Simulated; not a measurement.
Reactions of C$_{3}$H$_{7}$BS (`BC(=C)SC`).

Isolated molecules relaxed with PBE0-D4/def2-TZVP; ΔE leaves out vibrations. CCSD(T)/CBS is the MP2 limit (def2-TZVPP, def2-QZVPP) plus CCSD(T) − MP2 in def2-TZVPP, frozen cores. This one scheme is used for every species. Functionals use def2-TZVPP. For Ga outer-core shells are correlated without core-valence functions, which leaves a few kJ/mol of doubt a bond. Scalar relativity is left out up to krypton. One conformer a species, not always the lowest. Close contacts that the SMILES don't draw, and that count in the energies: S···B 2.24 Å in `CBC(C)=S`.

| reaction | B2PLYP (kJ/mol) | PBE0-D4 (kJ/mol) | MP2/CBS(def2) (kJ/mol) | CCSD(T)/CBS(def2) (kJ/mol) |
| --- | --- | --- | --- | --- |
| `BC(=C)SC` + `[CH3][AlH2]` → `B[C](=C)[AlH][CH3]` + CH₃SH | -36 | -30 | -33 | -36 |
| `BC(=C)SC` → `BCC(C)=S` | -17 | -17 | -19 | -17 |
| `BC(=C)SC` + `O[Si](F)(F)F` → `B[Si](O)(F)F` + `C=C(F)SC` | 271 | 258 | 293 | 279 |
| `BC(=C)SC` + H–F → `C=C(F)SC` + BH₃ | 95 | 101 | 119 | 109 |
| `BC(=C)SC` + `BN` → `BNC` + `BC(=C)S` | 21 | 23 | 28 | 23 |
| `BC(=C)SC` + `F[SiH](Cl)C[SiH3]` → `BC[SiH](F)Cl` + `C=C([SiH3])SC` | 13 | 10 | 9 | 10 |
| `BC(=C)SC` → `CBC(C)=S` | -73 | -80 | -73 | -69 |
| `BC(=C)SC` + `CC(C)N` → `BNC(C)C` + `C=CSC` | -135 | -132 | -129 | -130 |
| `BC(=C)SC` + `OB1CO1` → `BOB1CO1` + `C=CSC` | -97 | -86 | -90 | -92 |
| `BC(=C)SC` + `[SiH3][GaH][SH]` → `B[S][GaH][SiH3]` + `C=CSC` | -58 | -60 | -60 | -58 |

Largest T1 diagnostic: 0.018, for `CBC(C)=S`.

Wall times of runs on species here (2 to 15 atoms): PBE0-D4/def2-TZVPP single point (24 runs), 0.15 to 6 s each on 2 to 4 threads; PBE0-D4/def2-TZVP vibrational analysis (18 runs), 1.2 s to 3 min each on 2 to 4 threads, plus one NVIDIA H100 GPU for one of the runs. They ran on various AMD EPYC, Arm Neoverse and Intel Xeon processors (where recorded). Some hosts and some GPUs were shared, so the times are rough. The program was a development build.
